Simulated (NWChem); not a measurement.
```tsv
	SMILES	formula	geometry optimised at
A	O=S(=O)(O)C(F)(F)F	CHF3O3S	PBE0/def2-SVP
B	Clc1ccccc1	C6H5Cl	PBE0/def2-SVP
C	[OH2]->[Cu][Cl]	CuH2OCl	PBE0/def2-SVP
D	[OH2]->[Cu][Br]	CuH2OBr	PBE0/def2-SVP
```

Problem. Rank by vertical ionisation energy (ΔSCF), lowest first, as NWChem gives it at PBE/def2-SVP. Flexible species stand in one conformer each, which need not be the lowest.

Solution. D (8.27 eV), C (8.47 eV), B (8.84 eV), A (11.43 eV)
